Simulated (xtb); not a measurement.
xtb input (GFN2-xTB):

```bash
xtb mol.xyz --gfn 2 --ohess tight --chrg -1 --uhf 0
```
mol.xyz:
```
16

Ge     0.72457939     1.58211860     0.26702331
C     -0.07604537    -0.23477920     0.04996231
C     -0.23883854    -0.87272993     1.46512933
C      0.81839081    -1.08327620    -0.80210833
C     -1.45919571    -0.10811379    -0.65925269
H      1.89596134     1.55416863     1.16122141
H      1.11857594     2.15194395    -1.02648901
H     -0.26980521     2.53380938     0.92424349
H      0.71317515    -0.95224519     1.95382323
H     -0.92585826    -0.26466991     2.03938494
H      1.83610268    -1.23616495    -0.31050445
H      1.01569269    -0.69384237    -1.79601285
H      0.39024671    -2.07112415    -0.94660585
H     -1.34183285     0.34075073    -1.63730194
H     -2.11647094     0.51792266    -0.00214772
H     -1.92923350    -1.07919507    -0.70113723
```

Output (the input anion, ⁻CH₂–C(CH₃)₂–GeH₃, does not survive the optimisation: the Ge–C bond breaks, and the frequencies and energies below belong to a loose complex of GeH₃⁻ with isobutene, in which the Ge–H bonds come out long and unequal at this level):

```
-----------------------------------------------------------
     |                   =====================                   |
     |                           x T B                           |
     |                   =====================                   |
     |                         S. Grimme                         |
     |          Mulliken Center for Theoretical Chemistry        |
     |                    University of Bonn                     |
      -----------------------------------------------------------

   xtb is free software: you can redistribute it and/or modify it under
   the terms of the GNU Lesser General Public License as published by
   the Free Software Foundation, either version 3 of the License, or
   (at your option) any later version.

   xtb is distributed in the hope that it will be useful,
   but WITHOUT ANY WARRANTY; without even the implied warranty of
   MERCHANTABILITY or FITNESS FOR A PARTICULAR PURPOSE.  See the
   GNU Lesser General Public License for more details.

   Cite this work as:
   * C. Bannwarth, E. Caldeweyher, S. Ehlert, A. Hansen, P. Pracht,
     J. Seibert, S. Spicher, S. Grimme, WIREs Comput. Mol. Sci., 2020, 11,
     e01493. DOI: 10.1002/wcms.1493

   for GFN2-xTB:
   * C. Bannwarth, S. Ehlert and S. Grimme., J. Chem. Theory Comput., 2019,
     15, 1652-1671. DOI: 10.1021/acs.jctc.8b01176
   for GFN1-xTB:
   * S. Grimme, C. Bannwarth, P. Shushkov, J. Chem. Theory Comput., 2017,
     13, 1989-2009. DOI: 10.1021/acs.jctc.7b00118
   for GFN0-xTB:
   * P. Pracht, E. Caldeweyher, S. Ehlert, S. Grimme, ChemRxiv, 2019, preprint.
     DOI: 10.26434/chemrxiv.8326202.v1
   for GFN-FF:
   * S. Spicher and S. Grimme, Angew. Chem. Int. Ed., 2020, 59, 15665-15673.
     DOI: 10.1002/anie.202004239

   for ALPB and GBSA implicit solvation:
   * S. Ehlert, M. Stahn, S. Spicher, S. Grimme, J. Chem. Theory Comput.,
     2021, 17, 4250-4261. DOI: 10.1021/acs.jctc.1c00471

   for ddCOSMO and CPCM-X implicit solvation:
   * M. Stahn, S. Ehlert, S. Grimme, J. Phys. Chem. A,
     2023, XX, XXXX-XXXX. DOI: 10.1021/acs.jpca.3c04382

   for DFT-D4:
   * E. Caldeweyher, C. Bannwarth and S. Grimme, J. Chem. Phys., 2017,
     147, 034112. DOI: 10.1063/1.4993215
   * E. Caldeweyher, S. Ehlert, A. Hansen, H. Neugebauer, S. Spicher,
     C. Bannwarth and S. Grimme, J. Chem. Phys., 2019, 150, 154122.
     DOI: 10.1063/1.5090222
   * E. Caldeweyher, J.-M. Mewes, S. Ehlert and S. Grimme, Phys. Chem. Chem. Phys.
     2020, 22, 8499-8512. DOI: 10.1039/D0CP00502A

   for sTDA-xTB:
   * S. Grimme and C. Bannwarth, J. Chem. Phys., 2016, 145, 054103.
     DOI: 10.1063/1.4959605

   in the mass-spec context:
   * V. Asgeirsson, C. Bauer and S. Grimme, Chem. Sci., 2017, 8, 4879.
[...]

           -------------------------------------------------
          |               Frequency Printout                |
           -------------------------------------------------
 projected vibrational frequencies (cm⁻¹)
eigval :       -0.00    -0.00    -0.00     0.00     0.00     0.00
eigval :       28.44    31.66    38.43    59.20   230.18   240.98
eigval :      257.77   260.57   392.05   425.79   448.08   498.95
eigval :      627.08   673.76   688.40   855.81   877.66   964.84
eigval :      992.48  1003.48  1047.35  1080.45  1083.96  1285.14
eigval :     1295.69  1323.67  1401.87  1404.89  1430.91  1467.16
eigval :     1474.93  1480.19  1492.73  1726.92  2953.63  2962.42
eigval :     2986.80  2994.19  3017.72  3021.38  3076.39  3091.73
 reduced masses (amu)
   1: 22.80   2: 25.12   3: 57.04   4: 50.82   5: 25.01   6: 25.37   7: 13.64   8: 24.04
   9:  8.28  10: 14.69  11:  1.79  12:  2.70  13:  1.71  14:  2.04  15:  7.72  16:  7.35
  17:  7.45  18:  2.18  19:  1.29  20:  1.61  21:  1.01  22:  3.81  23:  9.51  24:  3.15
  25:  5.17  26:  3.50  27:  2.65  28:  4.77  29:  4.63  30:  5.81  31:  5.36  32:  2.46
  33:  3.82  34:  2.72  35:  2.53  36:  1.60  37:  1.73  38:  1.53  39:  1.80  40: 11.22
  41:  1.78  42:  1.79  43:  1.67  44:  1.61  45:  1.69  46:  1.74  47:  1.50  48:  2.08
 IR intensities (km·mol⁻¹)
   1:  2.99   2: 21.11   3:  7.70   4:  7.69   5:  2.36   6:  6.44   7:  4.06   8: 40.98
   9:105.98  10:  5.86  11: 29.09  12:263.71  13: 32.80  14: 43.98  15:  3.83  16:  0.03
Molecule has no symmetry elements
It seems to be the C1 point group
  17: 14.09  18: 96.49  19:  6.51  20:107.21  21:  0.10  22: 31.07  23:  7.46  24:  0.24
  25:  5.64  26:  0.38  27:******  28: 40.95  29: 23.30  30:******  31:******  32:******
  33:204.56  34: 40.33  35: 89.04  36: 24.23  37:  0.81  38: 22.76  39: 66.25  40: 57.66
  41: 25.92  42:111.79  43:  2.67  44: 95.06  45: 80.27  46: 22.02  47: 48.26  48:100.25
 Raman intensities (Ä⁴*amu⁻¹)
   1:  0.00   2:  0.00   3:  0.00   4:  0.00   5:  0.00   6:  0.00   7:  0.00   8:  0.00
   9:  0.00  10:  0.00  11:  0.00  12:  0.00  13:  0.00  14:  0.00  15:  0.00  16:  0.00
  17:  0.00  18:  0.00  19:  0.00  20:  0.00  21:  0.00  22:  0.00  23:  0.00  24:  0.00
  25:  0.00  26:  0.00  27:  0.00  28:  0.00  29:  0.00  30:  0.00  31:  0.00  32:  0.00
  33:  0.00  34:  0.00  35:  0.00  36:  0.00  37:  0.00  38:  0.00  39:  0.00  40:  0.00
  41:  0.00  42:  0.00  43:  0.00  44:  0.00  45:  0.00  46:  0.00  47:  0.00  48:  0.00
 output can be read by thermo (or use thermo option).
 writing <g98.out> molden fake output.
 recommended (thermochemical) frequency scaling factor: 1.0
           -------------------------------------------------
          |             Thermodynamic Functions             |
           -------------------------------------------------

c1  symmetry found (for desy threshold:  0.10E+00) used in thermo

          ...................................................
          :                      SETUP                      :
          :.................................................:
          :  # frequencies                          42      :
          :  # imaginary freq.                       0      :
          :  linear?                             false      :
          :  only rotor calc.                    false      :
          :  symmetry                               c1      :
          :  rotational number                       1      :
          :  scaling factor                  1.0000000      :
          :  rotor cutoff                   50.0000000 cm⁻¹ :
          :  imag. cutoff                  -20.0000000 cm⁻¹ :
          :.................................................:

    mode    ω/cm⁻¹     T·S(HO)/kcal·mol⁻¹    T·S(FR)/kcal·mol⁻¹   T·S(vib)
   ------------------------------------------------------------------------
       1     28.44    -1.76970 (  9.47%)    -1.22337 ( 90.53%)    -1.27512
       2     31.66    -1.70617 ( 13.85%)    -1.19159 ( 86.15%)    -1.26286
       3     38.43    -1.59160 ( 25.88%)    -1.13423 ( 74.12%)    -1.25258
       4     59.20    -1.33681 ( 66.28%)    -1.00634 ( 33.72%)    -1.22536
       5    230.18    -0.55979 ( 99.78%)    -0.60419 (  0.22%)    -0.55989
       6    240.98    -0.53536 ( 99.82%)    -0.59061 (  0.18%)    -0.53547
       7    257.77    -0.49995 ( 99.86%)    -0.57066 (  0.14%)    -0.50005
       8    260.57    -0.49432 ( 99.86%)    -0.56746 (  0.14%)    -0.49442
   ------------------------------------------------------------------------

   temp. (K)  partition function   enthalpy   heat capacity  entropy
                                   cal/mol     cal/K/mol   cal/K/mol   J/K/mol
 298.15  VIB  0.116E+05             4563.377     24.693     29.241
         ROT  0.452E+06              888.752      2.981     28.859
         INT  0.523E+10             5452.129     27.674     58.101
         TR   0.146E+28             1481.254      4.968     40.522
         TOT                        6933.3828    32.6418    98.6222   412.6353

       T/K    H(0)-H(T)+PV         H(T)/Eh          T*S/Eh         G(T)/Eh
   ------------------------------------------------------------------------
    298.15    0.110490E-01    0.131099E+00    0.468586E-01    0.842401E-01
   ------------------------------------------------------------------------

         :::::::::::::::::::::::::::::::::::::::::::::::::::::
         ::                  THERMODYNAMIC                  ::
         :::::::::::::::::::::::::::::::::::::::::::::::::::::
         :: total free energy         -16.164586170199 Eh   ::
         ::.................................................::
Note: The following floating-point exceptions are signalling: IEEE_UNDERFLOW_FLAG IEEE_DENORMAL
normal termination of xtb
         :: total energy              -16.248826311371 Eh   ::
         :: zero point energy           0.120049689265 Eh   ::
         :: G(RRHO) w/o ZPVE           -0.035809548093 Eh   ::
         :: G(RRHO) contrib.            0.084240141172 Eh   ::
         :::::::::::::::::::::::::::::::::::::::::::::::::::::

optimized geometry written to: xtbopt.xyz

           -------------------------------------------------
          | TOTAL ENERGY              -16.248826311371 Eh   |
          | TOTAL ENTHALPY            -16.117727573295 Eh   |
          | TOTAL FREE ENERGY         -16.164586170199 Eh   |
          | GRADIENT NORM               0.000214139728 Eh/α |
          | HOMO-LUMO GAP               2.822244302253 eV   |
           -------------------------------------------------

------------------------------------------------------------------------
------------------------------------------------------------------------
 total:
 SCF:
 ANC optimizer:
 analytical hessian:
```
